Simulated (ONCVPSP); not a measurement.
**Transferability test, ONCV potential for thorium**

Th (Z = 90), optimised norm-conserving Vanderbilt (ONCV), made with ONCVPSP 4.0.1 (PBE, scalar-relativistic). Core [Xe] 4f14 5d10, reference 6s2 6p6 6d2 7s1.75 7p0.25. Waves: 6s+7s: rc 2.25 bohr, ncon 3, nbas 6, qcut 5.7 1/bohr, 2 projectors; 6p+7p: rc 3.35 bohr, ncon 5, nbas 9, qcut 3.2 1/bohr, 3 projectors, debl 0.4 Ha; 6d: rc 3.40 bohr, ncon 4, nbas 9, qcut 4.5 1/bohr, 3 projectors, debl 0.9 Ha; f scattering state at 0.11 Ha: rc 3.40 bohr, ncon 5, nbas 9, qcut 3.7 1/bohr, 2 projectors, debl 2.2 Ha. Local part: polynomial inside 2.15 bohr (lpopt 5, dvloc0 0 Ha). Core correction: Teter function, fcfact 3.5, rcfact 1.75.

In the f channel the program set the typed energies aside and used -0.152, 2.048 Ha.

Energies are relative to the spin-unpolarised reference configuration 6s2 6p6 6d2 7s1.75 7p0.25; without spin polarisation the order of configurations can differ from experiment.

| valence configuration | charge | ΔE all-electron (eV) | error AE − PS (meV) |
| --- | --- | --- | --- |
| 6s2 6p6 6d2 7s2 7p0 | 0 | -0.796 | -0.1 |
| 6s2 6p6 6d2 7s0 7p0 | +2 | 18.273 | -47 |

Problem. What are ΔE and the potential's error for 6s2 6p6 6d2 7s1 7p0?

Solution. ΔE = 6.090 eV all-electron; the error (AE − PS) is -6.5 meV.

Problem. What are ΔE and the potential's error for 6s2 6p6 6d2 7s1 7p1?

Solution. ΔE = 2.462 eV all-electron; the error (AE − PS) is -2.7 meV.

Levels in the configuration 6s2 6p6 6d2 7s2 7p0:

| level | all-electron (eV) | pseudo (eV) |
| --- | --- | --- |
| 6s | -45.887 | -45.890 |
| 6p | -23.329 | -23.332 |
| 6d | -3.085 | -3.085 |
| 7s | -4.413 | -4.412 |

Note: no bound ghost flagged but for a GHOST(-) flag that falls on a real empty level of the atom; GHOST(+) flagged for s at 120.8 eV.

The ONCVPSP run behind this took 8.9 s on one thread (processor not recorded).
